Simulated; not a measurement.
Calculated with an electronic-structure code (gas phase, PBE0-D4/def2-TZVP geometries, no zero-point term in ΔE). CCSD(T)/CBS is the MP2 limit (def2-TZVPP, def2-QZVPP) plus CCSD(T) − MP2 in def2-TZVPP, frozen cores. DFT in def2-TZVPP. B3LYP here is the variant with VWN-RPA as its local correlation; programs differ in this. Elements past krypton have def2 core potentials. For Te outer-core shells are correlated without core-valence functions, which leaves a few kJ/mol of doubt a bond. Each species was taken in one conformer, which may not be the lowest.

`[SiH3][SiH2]C[TeH]` + `O[SiH2]O[SiH2]S` → `[SiH3][SiH2]O[SiH2]S` + `O[SiH2]C[TeH]`  (redistribution)

```tsv
level	ΔE (kJ/mol)	difference from CCSD(T)/CBS
r2SCAN-D4	23.1	-2.1
PBE0-D4	23.8	-1.4
B3LYP-D4	22.2	-3.0
ωB97M-V	24.7	-0.5
PBE	21.2	-4.0
PBE0	22.8	-2.4
MP2/def2-TZVPP	27.1	1.9
SCS-MP2/def2-TZVPP	25.1	-0.1
MP2/CBS(def2)	27.1	1.9
CCSD/CBS(def2)	24.5	-0.7
CCSD(T)/CBS	25.2	0
```

Largest T1 diagnostic among the species: 0.012.

In def2-TZVPP, CCSD(T) changes the Hartree–Fock value by +4.6 kJ/mol (the triples alone add +0.7 kJ/mol) and MP2 changes it by +6.5 kJ/mol.

CCSD(T)/CBS has its own doubt, a few kJ/mol and more with outer-core shells, so smaller differences from it don't rank the levels.

Wall-clock times of runs on species here (10 to 13 atoms): PBE0-D4/def2-TZVPP single point (4 runs), 2.4 to 6 s each; PBE0-D4/def2-TZVP vibrational analysis, 5.7 min. They ran on 4 threads of various AMD EPYC, Arm Neoverse and Intel Xeon processors (where recorded). Some hosts were shared, so the times are rough. The program was a development build.
